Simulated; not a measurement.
Species: Np LXI. Configuration: [Ar] 3d10 4s2 4p3.

Calculated with a radial shooting solver on a logarithmic mesh with Libxc functionals: scalar-relativistic Kohn-Sham, SCAN, spin-polarised, spherical densities, finite nucleus; open shells are filled with parallel spins first (spin-orbit coupling, left out, can overturn this in heavy ions); meta-GGA in the generalised Kohn-Sham scheme; Fermi nuclear charge, rms radius 5.7436 fm.

Energy parts (eV):
| part | energy |
|---|---|
| total | -700864.68 |
| kinetic | 840503.74 |
| electron-nucleus | -1648297.72 |
| Hartree | 116180.22 |
| exchange-correlation | -9250.91 |

Orbitals (lengths in bohr, moments of r in powers of bohr; r(90%) holds 90 % of the orbital's charge):
| orbital | occ. | eigenvalue (eV) | r(90%) | <r^2> |
|---|---|---|---|---|
| 1s up | 1 | -122754.6 | 0.0249 | 0.0002540 |
| 1s down | 1 | -122749.9 | 0.0249 | 0.0002540 |
| 2s up | 1 | -25969.41 | 0.0880 | 0.003774 |
| 2s down | 1 | -25966.45 | 0.0880 | 0.003773 |
| 2p up | 3 | -22119.03 | 0.0860 | 0.003389 |
| 2p down | 3 | -22114.53 | 0.0860 | 0.003388 |
| 3s up | 1 | -9086.935 | 0.210 | 0.02344 |
| 3s down | 1 | -9083.283 | 0.210 | 0.02343 |
| 3p up | 3 | -8003.649 | 0.219 | 0.02493 |
| 3p down | 3 | -7999.083 | 0.219 | 0.02490 |
| 3d up | 5 | -7114.130 | 0.204 | 0.02050 |
| 3d down | 5 | -7108.647 | 0.204 | 0.02048 |
| 4s up | 1 | -4425.113 | 0.401 | 0.09072 |
| 4s down | 1 | -4396.517 | 0.401 | 0.09063 |
| 4p up | 3 | -4018.536 | 0.422 | 0.09934 |

The highest occupied level is 4p up at -4018.5 eV. Spin moment in Bohr magnetons: 3. The density falls to 0.001 e/bohr^3 at r = 0.75 bohr.

Empty levels of this run are not shown, since the potential may be unsettled where no density lies.

Timing: the run behind this took 1.2 s of wall time on one thread (processor not recorded).
